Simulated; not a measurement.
Values are calculated unless marked as measured or tabulated.
Pa1.75+, 89.25 electrons, occupied as [Rn] 5f(up 1, down 1) 6d(up 0.5, down 0.5) 7s(up 0.25, down 0) (fractional occupations, a model configuration). Level of theory: scalar-relativistic Kohn-Sham, BLYP, spin-polarised, spherical densities, finite nucleus; Fermi nuclear charge, rms radius 5.6995 fm (a radial shooting solver on a logarithmic mesh with Libxc functionals).

Normalised radial functions P(r) = r R(r), r in bohr:

```
   r/bohr * 5f down, o 6d down (the largest magnitude, 0.844, reaches the edge; | marks zero, & curves that meet)
 0.000646                             &
0.0007521                             &
0.0008826                             &
 0.001036                             &
 0.001215                             &
 0.001415                             &
  0.00166                             &
 0.001949                             &
 0.002287                             &
 0.002662                             &
 0.003124                             &
 0.003666                             &
 0.004268                             &
 0.005008                             &
 0.005877                             &
 0.006897                             &
 0.008029                             &
 0.009422                             &
  0.01106                             &
  0.01298                             &
  0.01511                             &
  0.01773                             &
   0.0208                             *o
  0.02441                             *o
  0.02842                             *o
  0.03335                             *o
  0.03914                             * o
  0.04556                             |*o
  0.05347                             |* o
  0.06274                             |*  o
  0.07363                             | * o
  0.08572                             |  *o
   0.1006                             |   &
    0.118                             |  o  *
   0.1385                             | o     *
   0.1613                             o         *
   0.1893                          o  |           *
   0.2221                        o    |            *
   0.2585                       o     |            *
   0.3034                       o     |          *
    0.356                         o   |       *
   0.4178                             o  *
   0.4864                          *  |   o
   0.5708                   *         |      o
   0.6699            *                |        o
   0.7861       *                     |        o
   0.9151   *                         |     o
    1.074  *                          |o
     1.26   *                    o    |
    1.479     *           o           |
    1.722        *   o                |
     2.02         o *                 |
    2.371        o      *             |
     2.76         o         *         |
    3.239           o          *      |
    3.801               o        *    |
    4.461                   o      *  |
    5.193                      o    * |
    6.094                         o  *|
    7.151                           o *
    8.392                            o*
     9.77                             &
    11.47                             &
```

5f down: eigenvalue -13.110 eV, 1 radial node at r = 0.449 bohr, <r> = 1.55 bohr, 90 % of the charge inside 2.55 bohr. 6d down: eigenvalue -12.284 eV, 3 radial nodes at r = 0.157, 0.422, 1.10 bohr, <r> = 2.88 bohr, 90 % of the charge inside 4.32 bohr.

Time and hardware: the calculation behind this needed 0.49 s on one thread (processor not recorded).
